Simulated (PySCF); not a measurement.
One of the candidates below gave these computed data.

All candidates are C2H12OSSi4.

| technique | computed result |
| --- | --- |
| Dipole | 1.25 D [PBE0/pcSseg-1] |
| 1H NMR | chemical shifts (computed TMS as zero) by class: 12.85 (1 H), 4.74 (1 H), 4.68 (1 H), 4.53 (1 H), 3.71 (3 H), 3.55 (1 H), 3.52 (1 H), 2.08 (3 H) ppm [GIAO PBE0/pcSseg-1] |
| Rotational structure | rotational constants A, B, C: 1.027, 0.490, 0.415 GHz [GFN2-xTB] |
| NMR, other nuclei | isotropic shieldings of nuclei other than C and H, by class: -635 (1 O), 392 (1 Si), 438 (1 Si), 463 (1 Si), 470 (1 Si), 724 (1 S) ppm [GIAO PBE0/pcSseg-1] |
| 13C NMR | chemical shifts (computed TMS as zero) by class: 256.0 (1 C), 19.2 (1 C) ppm [GIAO PBE0/pcSseg-1] |

The electronic properties come from PySCF, for the isolated species, density fitting. Levels stand in brackets. Geometry: GFN2-xTB, one conformer, isolated molecule. GFN2-xTB frequencies show an imaginary mode (37i cm⁻¹), so this geometry is no minimum at that level. NMR classes are plain means over equivalent atoms (diastereotopic ones count apart unless rotation or inversion swaps them), as if these changed places fast.

Question: Which candidate is it?
A. `CC(=O)[SiH2][Si@H]([SiH3])S[SiH3]`
B. `CO[SiH2][Si@@]1([SiH3])[SiH2]CS1`
C. `CS[SiH2][Si@@H](C=O)[SiH2][SiH3]`
D. `C[SiH2][Si@H]([SiH2]S)[SiH2]C=O`

Answer: C. It is `CS[SiH2][Si@@H](C=O)[SiH2][SiH3]`. Numbering: `[CH3:1][S:2][SiH2:3][Si@@H:4]([CH:5]=[O:6])[SiH2:7][SiH3:8]`. Its formula, C2H12OSSi4, gives 1 degree of unsaturation: 0 rings and 1 π bond in the structure found. 2 carbons fall into 2 classes; from least to most shielded: carbonyl carbon [C5] (256.0 ppm), S-methyl carbon [C1] (19.2 ppm). Hydrogen classes from least to most shielded: 1 H on a carbonyl carbon, C5 (12.85 ppm), 1 H on an SiH2 silicon, Si3 (4.74 ppm), 1 H on an SiH silicon, Si4 (4.68 ppm), 1 H on an SiH2 silicon, Si3 (4.53 ppm), 3 H on an SiH3 silicon, Si8 (3.71 ppm), 1 H on an SiH2 silicon, Si7 (3.55 ppm), 1 H on an SiH2 silicon, Si7 (3.52 ppm), 3 H on an S-methyl carbon, C1 (2.08 ppm). The other shieldings belong to: -635 ppm, carbonyl oxygen [O6]; 392 ppm, SiH2 silicon [Si3]; 438 ppm, SiH silicon [Si4]; 463 ppm, SiH3 silicon [Si8]; 470 ppm, SiH2 silicon [Si7]; 724 ppm, sulfur bonded to C and Si [S2]. The optimised geometry has point group C1 and is an asymmetric top.

The others, at the same levels:
- `C[SiH2][Si@H]([SiH2]S)[SiH2]C=O` fails: its computed 13C shifts are 254.7 (1 C), -8.3 (1 C) ppm, 1H shifts are 12.22 (1 H), 5.73 (1 H), 5.53 (1 H), 4.41 (1 H), 4.40 (1 H), 4.19 (1 H), 4.16 (1 H), 3.09 (1 H), 0.20 (1 H), 0.10 (3 H) ppm and rotational constant A is 0.819 GHz (against 1.027 GHz).
- `CC(=O)[SiH2][Si@H]([SiH3])S[SiH3]` fails: its computed 13C shifts are 255.1 (1 C), 42.4 (1 C) ppm, 1H shifts are 5.15 (1 H), 4.59 (3 H), 4.53 (1 H), 4.47 (1 H), 4.03 (3 H), 2.54 (3 H) ppm and rotational constant A is 1.274 GHz (against 1.027 GHz).
- `CO[SiH2][Si@@]1([SiH3])[SiH2]CS1` fails: its computed 13C shifts are 56.1 (1 C), 15.6 (1 C) ppm, 1H shifts are 5.46 (1 H), 5.31 (1 H), 5.21 (1 H), 5.07 (1 H), 3.84 (3 H), 3.58 (3 H), 2.84 (1 H), 2.42 (1 H) ppm and rotational constant A is 1.131 GHz (against 1.027 GHz).

Each candidate is one conformer, not necessarily the lowest. Dipoles, sizes and rotational constants follow the conformer. The torsions of the flexible species, by atom-mapped SMILES:
- `[CH3:1][S:2][SiH2:3][Si@@H:4]([CH:5]=[O:6])[SiH2:7][SiH3:8]`: C1–S2–Si3–Si4 174°, S2–Si3–Si4–C5 -169°, Si3–Si4–C5–O6 67°, Si3–Si4–Si7–Si8 -53°
- `[CH3:1][C:2](=[O:3])[SiH2:4][Si@H:5]([SiH3:6])[S:7][SiH3:8]`: C1–C2–Si4–Si5 -162°, C2–Si4–Si5–Si6 -37°, Si4–Si5–S7–Si8 74°
- `[CH3:1][O:2][SiH2:3][Si@@:4]1([SiH3:5])[SiH2:6][CH2:7][S:8]1`: C1–O2–Si3–Si4 180°, O2–Si3–Si4–Si5 -46°

The conformers of `C[SiH2][Si@H]([SiH2]S)[SiH2]C=O` aren't listed.

Time and hardware: 4 timed runs behind this (PBE0/pcSseg-1 NMR shielding; inputs of 20 atoms) took 62 s to 1.9 min of wall time each, on one thread of various Arm Neoverse processors. The hosts were shared with other jobs, which can slow a run.
